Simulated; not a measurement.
Input:

Input:
```yaml
crystal:
  periodic: [false, false, false]
  atoms:
    - {symbol: Cd, position_ang: [-0.00000000, -0.00000000, -0.59277623]}
    - {symbol: Cl, position_ang: [0.00000000, 0.00000000, 1.67372111]}
basis:
  gaussian:
    orbitals: def2-TZVPD
hamiltonian:
  xc: {name: revPBE}
total_charge: 1
output: {forces: true}
```

Predict the final energy.

-627.65344 Eh (revPBE/def2-TZVPD). The basis has 86 functions.
